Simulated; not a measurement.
Gas-phase electronic energies from the program, PBE0-D4/def2-TZVP geometries. CCSD(T)/CBS is the MP2 limit (def2-TZVPP, def2-QZVPP) plus CCSD(T) − MP2 in def2-TZVPP, frozen cores. Functionals use def2-TZVPP. def2 core potentials past Kr. For Br, In outer-core shells are correlated without core-valence functions, which leaves a few kJ/mol of doubt a bond. Scalar relativity is left out up to krypton. Each species was taken in one conformer, which may not be the lowest.

`C[CH2][In]([NH2])[SH]` + `[SiH3]O[SiH2]Br` → `[NH2][In]([SH])[Br]` + `CC[SiH2]O[SiH3]`  (redistribution)

`C[CH2][In]([NH2])[SH]`:

Cartesian coordinates in Å:
```
C -0.728 1.356 -1.612
C 0.485 1.012 -0.759
In 0.129 -0.599 0.621
N 1.358 -1.282 2.069
S -2.039 -1.638 0.634
H -1.582 1.659 -1.002
H -1.054 0.507 -2.218
H -0.510 2.180 -2.299
H 0.810 1.872 -0.166
H 1.338 0.724 -1.379
H 2.353 -1.138 1.984
H 1.180 -2.189 2.475
H -1.740 -2.463 1.651
```

`[SiH3]O[SiH2]Br`:

```xyz
9

Si    1.296    0.810   -0.379
O    -0.305    0.481   -0.204
Si   -1.400   -0.630    0.231
Br   -0.543   -1.995    1.760
H     1.923   -0.190   -1.280
H     1.967    0.778    0.943
H     1.406    2.162   -0.974
H    -2.564    0.048    0.834
H    -1.780   -1.464   -0.930
```

`[NH2][In]([SH])[Br]`:

```xyz
7

N     1.647    0.489    0.241
In   -0.265   -0.104    0.116
S    -1.798    0.561   -1.560
Br   -1.137   -1.462    1.982
H     2.118    0.701   -0.627
H     2.244   -0.088    0.816
H    -2.810   -0.096   -0.968
```

`CC[SiH2]O[SiH3]`:

Cartesian coordinates in Å:
```
C 0.581 -1.903 -0.316
C 0.848 -0.605 -1.073
Si 1.056 0.885 0.031
O -0.270 1.109 0.971
Si -1.885 1.333 0.999
H 0.480 -2.752 -0.996
H 1.393 -2.133 0.379
H -0.339 -1.841 0.270
H 0.038 -0.400 -1.783
H 1.759 -0.691 -1.678
H 2.209 0.694 0.950
H 1.283 2.105 -0.793
H -2.326 1.407 2.413
H -2.576 0.199 0.327
H -2.249 2.594 0.299
```

CCSD(T)/CBS gives -0.53 eV.

(1) Another level gave -0.60 eV. Which?
A. PBE0-D4/def2-TZVPP
B. HF/def2-TZVPP
C. PBE-D4/def2-TZVPP
D. MP2/def2-TZVPP

Largest T1 diagnostic among the species: 0.013.

Results:

(1) A. PBE0-D4 -0.60, PBE-D4 -0.55, MP2/def2-TZVPP -0.49, HF/def2-TZVPP -0.78 eV.

From PBE to PBE0 (25 % exact exchange), in def2-TZVPP and without D4, ΔE moves by −0.05 eV. In def2-TZVPP, CCSD(T) changes the Hartree–Fock value by +0.23 eV (the triples alone add +0.02 eV) and MP2 changes it by +0.28 eV.

CCSD(T)/CBS has its own doubt, a few kJ/mol and more with outer-core shells, so smaller differences from it don't rank the levels.

Wall times of runs on species here (7 to 15 atoms): PBE-D4/def2-TZVPP single point (4 runs), 1.9 to 4.4 s each on 2 to 4 threads, plus one NVIDIA H100 GPU for 2 of the runs; MP2/def2-QZVPP single point (4 runs), 2.6 to 14 s each on 2 to 4 threads, plus one NVIDIA H100 GPU for 3 of the runs; CCSD(T)/def2-TZVPP single point (4 runs), 2 s to 2.2 min each on 2 to 4 threads, plus one NVIDIA H100 GPU for 3 of the runs; PBE0-D4/def2-TZVP vibrational analysis (2 runs), 53 s to 1.8 min each on 2 to 4 threads, plus one NVIDIA H100 GPU for one of the runs. They ran on AMD EPYC 7R13 or Arm Neoverse V2. The hosts and some GPUs were shared with other jobs. The program was a development build.
